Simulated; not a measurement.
The numbers below are computed, except where a source is named.
Initial-state core-level shifts of the einsteinium ion Es+ when its valence configuration changes from [Rn] 5f11 7s1. Level of theory: scalar-relativistic Kohn-Sham, LDA (Slater exchange, Perdew-Wang correlation), spin-polarised, spherical densities, finite nucleus; open shells are filled with parallel spins first (spin-orbit coupling, left out, can overturn this in heavy ions); Fermi nuclear charge, rms radius 5.85 fm (estimated from 0.836 A^(1/3) + 0.57 fm) (a radial shooting solver on a logarithmic mesh with Libxc functionals). Shifts are changes of the shell-averaged eigenvalues in eV (positive: less bound); the change of the density at the nucleus, which sets a Mossbauer isomer shift, is in e/bohr^3, on a base of 1.25e+07.

\begin{tabular}{lrrrrr}
valence & 3p & 3d & 4d & 6p & density at nucleus \\ \hline
5f10.5 7s1.5 & -3.422 & -3.418 & -3.404 & -2.118 & +255 \\
5f10 6d1 7s1 & -5.633 & -5.617 & -5.584 & -2.826 & +177 \\
5f11 6d0.5 7s0.5 & +0.479 & +0.482 & +0.481 & +0.511 & -157 \\
5f11 6d1 & +0.923 & +0.928 & +0.927 & +0.988 & -306 \\
5f11 7p1 & -1.687 & -1.688 & -1.693 & -1.723 & -313 \\
5f10.5 6d0.5 7s1 & -2.773 & -2.766 & -2.753 & -1.444 & +86 \\
5f10 6d1.5 7s0.5 & -5.027 & -5.008 & -4.977 & -2.217 & -1 \\
5f12 & +5.853 & +5.845 & +5.841 & +3.805 & -414 \\
5f8.5 6d2 7s1.5 & -15.574 & -15.531 & -15.381 & -7.538 & +677 \\
\end{tabular}

Timing: 10 timed runs behind this needed 0.38 to 0.41 s of wall time each (median 0.39 s), on one thread (processor not recorded).
